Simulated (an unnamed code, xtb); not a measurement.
One start, two levels: Cl3H5Si3, drawn as [SiH3][SiH2][Si](Cl)(Cl)Cl.

```xyz
11

Cl    -1.2869     0.2632    -2.5725
Si    -0.5060     1.4044    -1.0007
Si     0.9520     0.1715     0.1540
Si    -0.1014    -1.6199     0.9676
Cl    -2.0604     2.0069     0.2657
Cl     0.4647     3.0909    -1.7723
H      1.4977     0.9685     1.2624
H      2.0417    -0.2582    -0.7342
H      0.8476    -2.4428     1.7317
H     -1.1960    -1.1802     1.8453
H     -0.6531    -2.4042    -0.1470
```
Charge 0, spin multiplicity 1.

With GFN2-xTB as run in xtb 6.7.1 the first stationary point (very flat minimum (lowest mode 14 cm⁻¹; its symmetry is not resolved)) lies 30.44 kJ/mol below the start; the intended bonds are there; point group Cs.

What does PBE0/def2-TZVP, restricted (unnamed code) give from the same start?

The same connectivity: the first stationary point (minimum) lies 23.32 kJ/mol below the start; the intended bonds are there; point group Cs.
Bonds (Å): Cl1–Si2 2.047, Si2–Si3 2.332, Si2–Cl5 2.047, Si2–Cl6 2.045, Si3–Si4 2.342, Si3–H7 1.488, Si3–H8 1.488, Si4–H9 1.487, Si4–H10 1.485, Si4–H11 1.485; angles (°): Cl1–Si2–Si3 110.4, Cl1–Si2–Cl5 108.0, Cl1–Si2–Cl6 108.0, Si3–Si2–Cl5 110.4, Si3–Si2–Cl6 111.9, Cl5–Si2–Cl6 108.0, Si2–Si3–Si4 110.2, Si2–Si3–H7 107.2, Si2–Si3–H8 107.2, Si4–Si3–H7 111.4, Si4–Si3–H8 111.4, H7–Si3–H8 109.3, Si3–Si4–H9 109.4, Si3–Si4–H10 109.6 (the first ones only).  Bonds are judged by distance (1.2 times the sum of covalent radii, 1.32 for bridging hydrogen, 1.5 where pieces are held stiffly; atoms across a flat four-ring of two O, N, S or halogen bridges, and doubly bridged s-block atoms, are not joined).
